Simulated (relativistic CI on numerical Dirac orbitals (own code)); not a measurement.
Method of calculation: Dirac-Coulomb-Breit CI, orbitals from a KLI potential per configuration, model QED, unscaled Slater integrals (own radial code, finite nucleus).

The strongest absorption lines from the ground level of an ion, among the configurations computed and to levels below about 3510 eV (vacuum wavelength in nm, gf): 0.96073 (0.0037), 0.96458 (0.004), 1.3139 (1.6), 1.3386 (0.012), 1.3432 (1.7), 1.3833 (0.013), 1.4205 (0.002), 1.4278 (0.42).

Which ion is it?
A. Rf⁸²⁺
B. Rf⁸⁰⁺
C. Bk⁷³⁺
D. Th⁶⁶⁺

B. Rf⁸⁰⁺ has 24 electrons and the ground level 3s2 3p6 3d6 3F_4; the strongest line goes to 3s2 3p5 3d7 3F°_4. The pattern of lines fixes the number of electrons, and along that sequence the line energies rise steadily with the charge (about as its square where n changes within one kind of shell, about linearly where n is kept but much faster in heavy ions where fine structure, which grows about as Z⁴, sets the gap, and irregularly where shells cross), which fixes Z. Configurations outside the model, such as inner-shell arrays, can give stronger lines. At this charge energies of transitions that change n are usually good to better than 1 %, and those within a shell (Δn = 0) to a few per cent.

LS names give the leading component of a level, which can be under half, so a name can repeat, a term be missing and a line seem to break the LS rules.

Run time: the run behind this took 2.3 s of wall time on one thread (processor not recorded).
